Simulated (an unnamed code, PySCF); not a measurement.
Species: C4H5 (charge 0, doublet). It need not be the lowest isomer of its formula. SMILES: CC1=[C]C1
Geometry: optimised at B3LYP-D3(BJ)/def2-TZVP (unnamed code).

Property: atomisation energy (electronic, to ground-state atoms), in kJ/mol. Cores are frozen in the correlated levels unless marked. UHF or UKS for open shells. No spin-orbit coupling. No relativistic terms. The coupled-cluster limit lacks core correlation, which all-electron functionals hold. Basis-set limits of correlation are two-point, X^-3; Hartree-Fock from the larger set. [CCSD(T)-MP2]/basis is that difference in the basis named.

```tsv
level	program	atomisation energy (kJ/mol)
PBE-D4/def2-TZVPD	unnamed code + dftd4	3759.8
r2SCAN-D4/def2-TZVPD	unnamed code + dftd4	3656.3
B3LYP-D3(BJ)/def2-TZVPD	unnamed code + dftd3	3636.5
PBE0/STO-3G	unnamed code	4277.8
PBE0-D3(BJ)/def2-TZVPD	unnamed code + dftd3	3684.3
PBE0/def2-TZVPD	unnamed code	3672.4
TPSSh-D4/def2-TZVPD	PySCF + dftd4	3665.3
r2SCANh-D4/def2-TZVPD	unnamed code + dftd4	3633.5
M06-2X/def2-TZVPD	PySCF	3633.2
HSE06/def2-TZVPD	unnamed code	3676.4
wB97M-V/def2-TZVPD	unnamed code	3630.6
B2PLYP-D4/def2-TZVPD	unnamed code + dftd4	3599.5
RPA@PBE/cc-pVQZ	unnamed code	3400.6
MP2/cc-pVDZ	unnamed code	3397.3
SCS-MP2/STO-3G	unnamed code	3606.1
SCS-MP2/6-31G	unnamed code	3088.8
CCSD/6-31G	unnamed code	3086.3
CCSD/6-31G*	unnamed code	3283.6
CCSD(T)/cc-pVDZ	unnamed code	3342.4
CCSD(T) with core electrons/cc-pwCVTZ	unnamed code	3547.4
RI-MP2/CBS(aug-cc-pVTZ,aug-cc-pVQZ)+[CCSD(T)-MP2]/aug-cc-pVTZ	unnamed code	3613.5
```

The UHF reference is spin-contaminated (<S^2> 0.12 over the pure value in the largest basis).
